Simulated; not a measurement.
Start from `N=C([SiH3])I` and change one element to get `N=C(F)[SiH3]`.

PBE0-D4/def2-TZVP geometries, multiplicity 1. Each molecule was computed in one conformer, which needn't be the lowest.

Elements past krypton have def2 core potentials.  Spin–orbit coupling is left out; it splits and shifts lone-pair levels of the heavy atoms by tenths of an eV.

| property | `N=C([SiH3])I` |
| --- | --- |
| HOMO–LUMO gap (B3LYP/def2-TZVPP) / eV | 5.69 |
| HOMO–LUMO gap (ωB97M-V/def2-TZVPP) / eV | 10.47 |
| LUMO energy (B3LYP/def2-TZVPP) / eV | -1.60 |
| size of the dipole moment (ωB97M-V/def2-TZVPP) / D | 2.61 |
| HOMO energy (PBE/def2-TZVPP) / eV | -6.40 |
| LUMO energy (PBE/def2-TZVPP) / eV | -2.42 |

What does the change do to each property? (Estimate.)

The calculation gave: 
```json
{"property": "HOMO–LUMO gap (B3LYP/def2-TZVPP) / eV", "`N=C(F)[SiH3]`": "6.98", "shift": "1.29"}
{"property": "HOMO–LUMO gap (ωB97M-V/def2-TZVPP) / eV", "`N=C(F)[SiH3]`": "11.99", "shift": "1.52"}
{"property": "LUMO energy (B3LYP/def2-TZVPP) / eV", "`N=C(F)[SiH3]`": "-1.10", "shift": "0.50"}
{"property": "size of the dipole moment (ωB97M-V/def2-TZVPP) / D", "`N=C(F)[SiH3]`": "2.99", "shift": "0.38"}
{"property": "HOMO energy (PBE/def2-TZVPP) / eV", "`N=C(F)[SiH3]`": "-6.83", "shift": "-0.43"}
{"property": "LUMO energy (PBE/def2-TZVPP) / eV", "`N=C(F)[SiH3]`": "-1.90", "shift": "0.52"}
```

With PBE0 the HOMO falls by 0.78 eV and the LUMO rises by 0.54 eV, so the gap widens by about 1.32 eV. PBE moves the HOMO by -0.43 eV and ωB97M-V by -0.98 eV. Dipoles are sizes alone; their direction can turn.

Positive LUMOs are unbound, so they and the gaps depend on the basis.

B3LYP here is the variant with VWN-RPA as its local correlation; programs differ in this.

Wall-clock times of runs on species here (8 atoms): PBE0-D4/def2-TZVPP single point (2 runs), 2.2 to 2.6 s each; B97M-V/def2-TZVPP single point (2 runs), 6.5 to 7.5 s each; wB97M-V/def2-TZVPP single point (2 runs), 8.5 to 9.5 s each; PBE0-D4/def2-TZVP relaxation (2 runs), 19 to 24 s each; PBE0-D4/def2-TZVP vibrational analysis (2 runs), 77 s to 1.7 min each. They ran on 2 to 4 threads of Arm Neoverse V2. The hosts were shared, and the program was a development build.
